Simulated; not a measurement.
Consider the formal exchange of groups at a C–Br bond: `N=C(Br)CF` + `CF` → `N=C(CF)CF` + HBr.

Computed with an electronic-structure code on PBE0-D4/def2-TZVP structures; ΔE is electronic, products minus reactants. CCSD(T)/CBS is the MP2 limit (def2-TZVPP, def2-QZVPP) plus CCSD(T) − MP2 in def2-TZVPP, frozen cores. This one scheme is used for every species. DFT in def2-TZVPP. For Br outer-core shells are correlated without core-valence functions, which leaves a few kJ/mol of doubt a bond. Scalar relativity is left out up to krypton. One conformer a species, not always the lowest.

CCSD(T)/CBS gives -5.1 kcal/mol.

Task: Another level gave -2.2 kcal/mol. Which?
A. HF/def2-TZVPP
B. ωB97M-V/def2-TZVPP
C. MP2/def2-TZVPP
D. PBE-D4/def2-TZVPP

Result: D. PBE-D4 -2.2, ωB97M-V -5.9, MP2/def2-TZVPP -3.6, HF/def2-TZVPP -7.6 kcal/mol.

Largest T1 diagnostic among the species: 0.012.

In def2-TZVPP, CCSD(T) changes the Hartree–Fock value by +2.3 kcal/mol (the triples alone add +0.9 kcal/mol) and MP2 changes it by +4.0 kcal/mol. From PBE to PBE0 (25 % exact exchange), in def2-TZVPP and without D4, ΔE moves by −2.2 kcal/mol.

CCSD(T)/CBS has its own doubt, a few kJ/mol and more with outer-core shells, so smaller differences from it don't rank the levels.

Wall-clock times of runs on species here (2 to 11 atoms): PBE-D4/def2-TZVPP single point (4 runs), 0.55 to 2.7 s each; CCSD(T)/def2-TZVPP single point (4 runs), 0.89 s to 4.5 min each. They ran on 2 to 4 threads of AMD EPYC 7R13 or Arm Neoverse V1 (where recorded). Some hosts were shared with other jobs. The program was a development build.
